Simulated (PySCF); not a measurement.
Ranking problems on computed properties.

All species are isolated and taken at one optimised geometry, non-relativistic unless stated. Electronic properties by PySCF.

Dipoles, sizes and rotational constants follow the conformer. The torsions of the flexible species, by atom-mapped SMILES:
- `[CH3:1][S:2][c:3]1[cH:4][cH:5][c:6]([S:7](=[O:8])(=[O:9])[Cl:10])[s:11]1`: C1–S2–C3–C4 180°, C5–C6–S7–O8 -26°
- `[CH3:1][CH:2]([CH3:3])[C@H:4]1[CH2:5][C@:6]([F:7])([C:8](=[O:9])[F:10])[CH2:11]1`: C1–C2–C4–C5 -170°, C5–C6–C8–O9 -65°
- `[CH3:1][P:2]([CH3:3])(=[S:4])[CH2:5][CH2:6][C:7]#[N:8]`: C1–P2–C5–C6 78°, P2–C5–C6–C7 -80°
- `[CH3:1]/[C:2]([C:3](=[O:4])[F:5])=[C:6](/[F:7])[C:8]([CH3:9])([CH3:10])[CH3:11]`: C1–C2–C3–O4 -13°, C2–C6–C8–C9 77°
- `[CH3:1][PH+:2]([CH3:3])[c:4]1[cH:5][cH:6][c:7]([F:8])[cH:9][cH:10]1`: C1–P2–C4–C5 118°
- `[CH3:1][CH:2]([CH3:3])[C@@:4]1([C:5](=[O:6])[F:7])[CH2:8][C@:9]1([CH3:10])[F:11]`: C1–C2–C4–C5 65°, C2–C4–C5–O6 -19°
- `[CH3:1][c:2]1[o:3][c:4]([CH:5]2[CH2:6][CH2:7]2)[cH:8][p:9]1`: O3–C4–C5–C6 -30°
- `[CH3:1][c:2]1[cH:3][cH:4][cH:5][c:6]([S:7](=[O:8])(=[O:9])[Cl:10])[cH:11]1`: C5–C6–S7–O8 -157°
- `[CH3:1][c:2]1[o:3][cH:4][c:5]([CH:6]2[CH2:7][CH2:8]2)[p:9]1`: C4–C5–C6–C7 143°
- `[cH:1]1[cH:2][o:3][c:4]([PH:5][CH:6]2[CH2:7][CH2:8]2)[cH:9]1`: O3–C4–P5–C6 109°, C4–P5–C6–C7 93°
- `[CH3:1][N:2]([CH3:3])[P-:4][C:5]([CH3:6])([CH3:7])[CH3:8]`: C1–N2–P4–C5 -113°, N2–P4–C5–C6 180°
- `[N:1]#[C:2][C@@H:3]1[CH2:4][C@:5]1([CH2:6][F:7])[S:8](=[O:9])(=[O:10])[O-:11]`: C4–C5–C6–F7 36°, C4–C5–S8–O9 -24°

Task: Rank by HOMO energy, highest first (PBE0/pcSseg-1 at GFN2-xTB geometries).
A. `CC(C)[C@H]1C[C@](F)(C(=O)F)C1`
B. `CC(C)(/C(=C(/C(F)=O)C)F)C`
C. `CC(C)[C@@]1(C(=O)F)C[C@]1(C)F`
D. `C[PH+](C)c1ccc(F)cc1`
E. `S=P(CCC#N)(C)C`
F. `CSC1=CC=C(S(=O)(=O)Cl)S1`

Result: E (-6.69 eV), F (-6.82 eV), B (-7.70 eV), C (-8.23 eV), A (-8.71 eV), D (-11.48 eV).

Task: Rank by HOMO–LUMO gap, highest first (PBE0/pcSseg-1 at GFN2-xTB geometries).
A. `CC(C)[C@H]1C[C@](F)(C(=O)F)C1`
B. `C/C(C(=O)F)=C(/F)C(C)(C)C`
C. `Cc1oc(C2CC2)cp1`
D. `S(c1cccc(c1)C)(=O)(=O)Cl`
E. `C[PH+](C)C1=CC=C(F)C=C1`
F. `C1[C@@](C)([C@]1(C(C)C)C(=O)F)F`

Result: A (7.96 eV), F (7.70 eV), E (6.37 eV), B (6.17 eV), D (6.02 eV), C (5.55 eV).

Task: Rank by dipole moment, highest first (PBE0/pcSseg-1 at GFN2-xTB geometries).
A. `c1coc(PC2CC2)c1`
B. `CC([C@H]1C[C@](F)(C(=O)F)C1)C`
C. `CSc1ccc(S(=O)(=O)Cl)s1`
D. `C/C(C(=O)F)=C(/F)C(C)(C)C`
E. `CC(C)[C@@]1(C(=O)F)C[C@]1(C)F`
F. `CP(C)(=S)CCC#N`
G. `Cc1occ(C2CC2)p1`
H. `C1CC1c1cpc(C)o1`

Result: C (5.50 D), D (5.08 D), F (4.74 D), E (4.43 D), B (3.25 D), H (1.87 D), A (1.41 D), G (0.92 D).

Task: By how much do the two ends of that ranking differ?

Result: By 4.58 D, between `CSc1ccc(S(=O)(=O)Cl)s1` and `Cc1occ(C2CC2)p1`.

Task: Rank by smallest rotational constant, highest first (GFN2-xTB).
A. `CP(C)(=S)CCC#N`
B. `CN(C)[P-]C(C)(C)C`
C. `N#C[C@@H]1C[C@]1(CF)S(=O)(=O)[O-]`
D. `CC(C)[C@H]1C[C@](F)(C(=O)F)C1`
E. `S(C)c1ccc(s1)S(Cl)(=O)=O`
F. `CC(C)[C@@]1(C(=O)F)C[C@]1(C)F`
G. `FC(=O)/C(C)=C(\F)C(C)(C)C`

Result: B (1.070 GHz), A (0.895 GHz), F (0.789 GHz), C (0.702 GHz), G (0.611 GHz), D (0.556 GHz), E (0.332 GHz).

Task: Give the two extremes of that set in cm⁻¹.

Result: `CSc1ccc(S(=O)(=O)Cl)s1`: 0.0111 cm⁻¹; `CN(C)[P-]C(C)(C)C`: 0.0357 cm⁻¹.

Cost: 12 timed runs behind this (PBE0/pcSseg-1 NMR shielding; inputs of 16 to 23 atoms) needed 29 s to 2.7 min of wall time each (median 66 s), on one thread of various Arm Neoverse and Intel Xeon processors (where recorded). Some hosts were shared, so the times are rough.
